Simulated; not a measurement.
A made-up structure of C₂H₃ClSi, singlet:

C1  (-0.772, 1.370, 0.071)
C2  (-0.096, 0.254, 0.032)
Si3  (0.791, -1.161, -0.007)
Cl4  (0.058, -2.894, -0.765)
H5  (1.150, 0.136, 0.446)
H6  (-1.399, 1.639, 0.922)
H7  (2.163, -1.300, 0.494)
(Å)

It is relaxed with PBE-D4/def2-SVP and then PBE0-D4/def2-TZVP. Atoms count as bonded within 1.22 times the sum of their covalent radii (H–H: 0.88 Å). The end point is not checked to be a true minimum.

(1) Does its bonding change? (A judgement: the text doesn't fix the answer.)

Answers

(1) By the calculation: Yes. Formed: C1–Si3, C2–H5; broken: Si3–H5.

Where it ends: The first stage lowers the energy by 3.82 eV in 19 steps. It ends as C₂H₃ClSi (Cl[SiH]1C=C1):
```xyz
7
angstrom
C -0.4307 0.3865 0.5463
C 0.6566 0.6068 -0.2076
Si 0.5334 -1.0999 0.3090
Cl -0.0527 -2.5883 -0.9706
H 1.0689 1.4677 -0.7201
H -1.2563 0.9968 0.8922
H 1.3766 -1.7257 1.3424
```

For scale, one of the runs: PBE0-D4/def2-TZVP relaxation, 154 basis functions, launched by `dft run in.yaml --threads 2 --pin off --events-out ev --progress --plain --max-ram 4352MiB`. Hardware: 2 CPU threads of an AMD EPYC 9R45, shared host. Wall time about 37 s.
